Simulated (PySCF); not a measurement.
# Reading a saddle point

A first-order saddle point of CH6ClNSi, closed shell, PBE0-D4/def2-TZVP, with one imaginary mode of 1537i cm⁻¹:

```xyz
10
angstrom
Si -0.9024 1.3214 0.0807
N 0.1254 -0.0509 -0.6062
C 0.4092 -1.2018 0.2326
H -1.2572 -0.0491 -0.6975
H -0.5653 2.3797 -0.9200
Cl -0.0262 2.0018 1.8526
H 0.8147 0.0968 -1.3370
H 1.2754 -1.0255 0.8752
H -0.4538 -1.3732 0.8854
H 0.5803 -2.0993 -0.3658
```

Computed with PySCF 2.14 with density fitting (its default auxiliary sets; JK sets also for MP2 and CCSD(T)) (basis: def2-TZVPP and def2-QZVPP); correlated methods freeze the cores. Extrapolation: Hartree–Fock as exp(−7.88 √X), correlation as X^−2.97.

Which contacts change along the imaginary mode, and what lies on either side? (A judgement: the text doesn't fix the answer.)

The calculation gives: The step is CH₆ClNSi ([CH3][NH][SiH2][Cl]) → CH₅N ([CH3][NH2]) + SiHCl ([SiH][Cl]) (still joined by a long Si–N bond), with the molecules in contact on both sides. Shortening one way: N2–H4; lengthening the same way: Si1–N2, Si1–H4.
| pair | one side (Å) | saddle (Å) | other side (Å) |
| --- | --- | --- | --- |
| N2–H4 | 2.59 | 1.39 | 1.02 |
| Si1–N2 | 1.70 | 1.85 | 2.01 |
| Si1–H4 | 1.48 | 1.62 | 2.52 |

Which side is lower, and how far does the saddle lie above each? (Judge from chemistry; the value comes from the calculation.)

Computed: The side with Si1–N2, Si1–H4 short is lower by 130.0 kJ/mol; the saddle lies 299.7 kJ/mol above it and 169.8 kJ/mol above the other (CCSD(T) at an estimated basis limit (MP2 extrapolated from triple and quadruple zeta, plus CCSD(T) − MP2 in triple zeta); electronic energies).

No T1 diagnostic of these runs exceeds 0.013. The restricted Hartree–Fock reference is unstable towards an unrestricted one at one or more of these structures.

Losses and insertions of silylenes and their heavier kin drive the gas-phase chemistry of silicon and germanium vapour deposition.

Labels in which every atom is bracketed show which atoms are joined, not bond orders.

For scale, one of the runs: CCSD(T)/def2-TZVPP, 230 basis functions, launched by `OMP_NUM_THREADS=4 python run.py`. The run took 15 min on 4 CPU threads of an Intel Xeon (shared host), with 3.9 GiB of host memory at its peak.
